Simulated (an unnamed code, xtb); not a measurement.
# Relative energy of two isomers of C5H7N2O+

Structure I is `Cc1[nH]cc(C=O)[nH+]1`, a singlet and structure II is `CC(=O)c1c[nH+]c[nH]1`, a singlet. Both are isolated ions in the gas phase, relaxed with B3LYP-D3(BJ)/def2-SVP; each stands in its lowest conformer found.

Quicker runs give these differences E(II) − E(I): GFN2-xTB −0.39 kcal/mol; HF/STO-3G +4.71 kcal/mol (at GFN2-xTB geometries); r2SCAN-D4/def2-SVP +0.18 kcal/mol (at GFN2-xTB geometries).

Question: Estimate E(II) − E(I) at the level CCSD(T)/def2-SVP + ΔMP2/def2-TZVPP.

Answer: Too close to call at this level: CCSD(T)/def2-SVP + ΔMP2/def2-TZVPP gives E(II) − E(I) = −0.25 kcal/mol.

How the difference moves with the method:

```
                             level               geometry  E(II) − E(I) (kcal/mol)  departure from the last row (kcal/mol)  job, with rough time for the two
                          GFN2-xTB               GFN2-xTB                     −0.39                                   −0.14                      optimisation
                         HF/STO-3G               GFN2-xTB                     +4.71                                   +4.95              single point, 0.32 s
                r2SCAN-D4/def2-SVP               GFN2-xTB                     +0.18                                   +0.42               single point, 3.3 s
             B3LYP-D3(BJ)/def2-SVP  B3LYP-D3(BJ)/def2-SVP                     +0.57                                   +0.81                optimisation, 43 s
                       HF/def2-SVP  B3LYP-D3(BJ)/def2-SVP                     +1.52                                   +1.77           part of the CCSD(T) run
                      MP2/def2-SVP  B3LYP-D3(BJ)/def2-SVP                      0.00                                   +0.25           part of the CCSD(T) run
                  CCSD(T)/def2-SVP  B3LYP-D3(BJ)/def2-SVP                     +0.34                                   +0.58                      single point
CCSD(T)/def2-SVP + ΔMP2/def2-TZVPP  B3LYP-D3(BJ)/def2-SVP                     −0.25                                                        single point, 80 s
```

As drawn, both hold the same kinds of bond in the same numbers.

The largest departure from CCSD(T)/def2-SVP + ΔMP2/def2-TZVPP is that of HF/STO-3G, 4.95 kcal/mol. The last row adds to CCSD(T) the change of the MP2 difference between the two basis sets, here −0.58 kcal/mol.

With thermal terms from frequencies at re-optimised GFN2-xTB minima (ideal gas, soft modes damped towards free rotors, one conformer each, 298.15 K, 1 atm): on the last row, ΔE + ΔZPE = +0.09, ΔH = −0.09, ΔG = +0.33 kcal/mol.

The correlated steps freeze 8 core orbitals. Codes used: unnamed code, xtb 6.7.1; the last row on 4 threads of Arm Neoverse V2 on a shared host.

Wall-clock times with 15 atoms in the input: unnamed code (10 runs), 0.16 to 32 s each. They ran on 4 threads of Arm Neoverse V2. The machines were shared with other jobs. The unnamed code was a development build.
